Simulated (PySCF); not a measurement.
Electron correlation in Es⁵³⁺ (einsteinium, charge +53)

Starting occupation: [Kr] 4d10. All numbers are calculated (PySCF 2.14, X2C-1e with screened-nucleus spin-orbit coupling, Gaussian nucleus, in an uncontracted even-tempered set (16 s from 8.3 bohr⁻², ratio 2.8; 14 p from 11 bohr⁻², ratio 2.8; 9 d from 11 bohr⁻², ratio 2.8; 3 f from 47 bohr⁻², ratio 3)). Frozen: [Ar] 3d10; 18 electrons correlated; the 88 highest virtual spinors left out.

MP2 pair energies summed by pair of shells (mhartree):

```json
{"pair": "4d3/2-4d5/2", "energy": "-96.39", "share (%)": "26.0"}
{"pair": "4d5/2-4d5/2", "energy": "-66.64", "share (%)": "18.0"}
{"pair": "4d5/2-4p3/2", "energy": "-34.37", "share (%)": "9.3"}
{"pair": "4d3/2-4d3/2", "energy": "-32.58", "share (%)": "8.8"}
{"pair": "4d3/2-4p3/2", "energy": "-24.08", "share (%)": "6.5"}
{"pair": "4d5/2-4s1/2", "energy": "-20.08", "share (%)": "5.4"}
{"pair": "4d5/2-4p1/2", "energy": "-19.46", "share (%)": "5.3"}
{"pair": "4p1/2-4p3/2", "energy": "-14.99", "share (%)": "4.0"}
{"pair": "4d3/2-4s1/2", "energy": "-13.65", "share (%)": "3.7"}
{"pair": "4p3/2-4p3/2", "energy": "-13.01", "share (%)": "3.5"}
{"pair": "4d3/2-4p1/2", "energy": "-12.32", "share (%)": "3.3"}
{"pair": "4p3/2-4s1/2", "energy": "-9.80", "share (%)": "2.6"}
{"pair": "4p1/2-4s1/2", "energy": "-5.53", "share (%)": "1.5"}
{"pair": "4p1/2-4p1/2", "energy": "-4.37", "share (%)": "1.2"}
{"pair": "4s1/2-4s1/2", "energy": "-3.20", "share (%)": "0.9"}
```

Total MP2 correlation energy: -370.47 mhartree.

At this charge the one-electron X2C treatment keeps the bare 1/r₁₂, with no two-electron picture change or Breit term. The effect here is smaller than on the frozen 1s shell.
